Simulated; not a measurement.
Species: Bk+. Configuration: [Rn] 5f9 7s1. Calculated with a radial shooting solver on a logarithmic mesh with Libxc functionals: Dirac Kohn-Sham, PBE, spin-unpolarised, spherical densities, finite nucleus; open shells fill j = l - 1/2 first; Fermi nuclear charge, rms radius 5.82 fm (estimated from 0.836 A^(1/3) + 0.57 fm).

Unscreened Slater integrals over Kohn-Sham orbitals (hartree). Large and small components are both included. Empty in this configuration: 6d3/2.

integral,value
"F0(5f7/2,5f7/2)",0.72561
"F2(5f7/2,5f7/2)",0.35072
"F4(5f7/2,5f7/2)",0.22618
"F6(5f7/2,5f7/2)",0.16511
"F0(5f7/2,7s1/2)",0.31221
"G3(5f7/2,7s1/2)",0.020584
"F0(5f7/2,5f5/2)",0.73915
"F2(5f7/2,5f5/2)",0.35814
"F4(5f7/2,5f5/2)",0.23125
"G2(5f7/2,5f5/2)",0.35761
"G4(5f7/2,5f5/2)",0.23099
"G6(5f7/2,5f5/2)",0.16874
"F0(5f7/2,6p3/2)",0.57543
"F2(5f7/2,6p3/2)",0.24948
"G2(5f7/2,6p3/2)",0.16730
"G4(5f7/2,6p3/2)",0.12167
"F0(5f7/2,6d3/2)",0.39197
"F2(5f7/2,6d3/2)",0.12069
"G3(5f7/2,6d3/2)",0.055045
"G5(5f7/2,6d3/2)",0.040308
"F0(7s1/2,7s1/2)",0.24782
"F0(7s1/2,5f5/2)",0.31334
"G3(7s1/2,5f5/2)",0.018769
"F0(7s1/2,6p3/2)",0.30232
"G1(7s1/2,6p3/2)",0.038207
"F0(7s1/2,6d3/2)",0.26975
"G2(7s1/2,6d3/2)",0.10909
"F0(5f5/2,5f5/2)",0.75331
"F2(5f5/2,5f5/2)",0.36627
"F4(5f5/2,5f5/2)",0.23689
"F0(5f5/2,6p3/2)",0.58182
"F2(5f5/2,6p3/2)",0.24796
"G2(5f5/2,6p3/2)",0.16051
"G4(5f5/2,6p3/2)",0.11766
"F0(5f5/2,6d3/2)",0.39415
"F2(5f5/2,6d3/2)",0.11728
"G1(5f5/2,6d3/2)",0.071683
"G3(5f5/2,6d3/2)",0.050854
"F0(6p3/2,6p3/2)",0.51117
"F2(6p3/2,6p3/2)",0.27804
"F0(6p3/2,6d3/2)",0.37347
"F2(6p3/2,6d3/2)",0.16891
"G1(6p3/2,6d3/2)",0.18727
"G3(6p3/2,6d3/2)",0.11513
"F0(6d3/2,6d3/2)",0.30939
"F2(6d3/2,6d3/2)",0.15736

Timing: the calculation behind this took 0.24 s (wall time) on one thread (processor not recorded).
